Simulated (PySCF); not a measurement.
Species: C8H8N2.
Geometry (GFN2-xTB, Å), atoms numbered from 1 in this order:
```xyz
18
C8H8N2 angstrom
C     -0.804    2.036    1.878
C     -1.016    1.086    1.175
C     -1.273   -0.016    0.347
C     -2.298   -0.951    0.376
C     -2.031   -1.793   -0.705
N     -0.940   -1.412   -1.348
N     -0.491   -0.339   -0.715
C      0.729    0.307   -1.121
C      1.907   -0.266   -0.384
C      2.765    0.452    0.314
H     -0.626    2.864    2.497
H     -3.109   -1.003    1.073
H     -2.584   -2.649   -1.039
H      0.644    1.380   -0.932
H      0.843    0.125   -2.194
H      2.003   -1.341   -0.458
H      2.672    1.523    0.399
H      3.600    0.003    0.824
```

NICS is the negative of the GIAO shielding at a point without a nucleus: at the ring centre (0) and 1 Å above and below it (1); zz is the component along the ring normal. Level: GIAO PBE0/pcSseg-1 (PySCF, non-relativistic, gas phase) on the GFN2-xTB geometry, one conformer.

Ring bond lengths (Å), with Mayer bond orders in brackets: C3–C4 1.388 (1.34), C4–C5 1.397 (1.41), C5–N6 1.322 (1.50), N6–N7 1.324 (1.24), N7–C3 1.358 (1.02).

Q: What do the NICS probes read (ppm)?

A: 
| ring | type | NICS(0) | NICS(1), two faces | NICS(1)zz, two faces | rms pucker (Å) | centre to ring atoms, mean (Å) |
| --- | --- | --- | --- | --- | --- | --- |
| C3–C4–C5–N6–N7 | 5-membered ring with 2 N; formal bonds all aromatic | -13.4 | -11.8 / -11.7 | -30.0 / -29.4 | 0.00 | 1.15 |

Q: What can be read from them?

A: 
- C3–C4–C5–N6–N7: mean NICS(1)zz -29.7 ppm, shielded. For a flat ring without four-coordinate atoms the NICS criterion counts such a value as aromatic.

Q: And the bond-length index? Use HOMA with the parameters of Krygowski (1993).

A: 
- C3–C4–C5–N6–N7: HOMA 0.98; the largest term is that of N7–C3, α(R − Ropt)² = 0.05. The geometric and the magnetic index point the same way.

Run time: the PBE0/pcSseg-1 NMR shielding run behind this (18 atoms in its input) took 1.8 min of wall time on one thread (processor not recorded).
